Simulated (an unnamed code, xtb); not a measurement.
System: C4H5, net charge 0, doublet state. SMILES: [CH2]C1=CC1
Structure (B3LYP-D3(BJ)/def2-TZVP (unnamed code) minimum search):
```xyz
9

C      1.5995     0.1515    -0.1537
C      0.2550     0.0828     0.0121
C     -0.9022     0.5682     0.4947
C     -0.9983    -0.6972    -0.2803
H      2.1338    -0.6062    -0.7095
H      2.1689     0.9695     0.2686
H     -1.4378     1.3190     1.0464
H     -1.1757    -1.6355     0.2450
H     -1.4136    -0.6788    -1.2877
```
Charge 0, spin multiplicity 2.

Harmonic wavenumbers from GFN2-xTB (xtb, at its own minimum), cm⁻¹: 298, 339, 352, 539, 764, 798, 896, 943, 980, 1000, 1038, 1156, 1223, 1417, 1452, 1740, 2970, 2996, 3098, 3125, 3247.

Task: Give the harmonic wavenumbers at B3LYP-D3(BJ)/def2-TZVP (unnamed code, finite differences of forces, unscaled).

Result: 312, 351, 439, 559, 727, 804, 899, 984, 1034, 1036, 1075, 1119, 1194, 1461, 1496, 1605, 3038, 3097, 3144, 3236, 3272 cm⁻¹. Zero-point energy 44.1 kcal/mol.

Task: From these and the geometry, give the ideal-gas thermochemistry at 298.15 K and 1 atm (rigid rotor, harmonic oscillator).

Result: Point group Cs, rotational symmetry number 1. Rotational constants 22.42, 7.109, 5.598 GHz. S(trans) 37.83, S(rot) 23.40, S(vib) 4.95, S(elec, spin only) 1.38, S 67.6 cal/(mol K). H(298) - H(0) 3.40 kcal/mol; G - E(el) 27.4 kcal/mol.
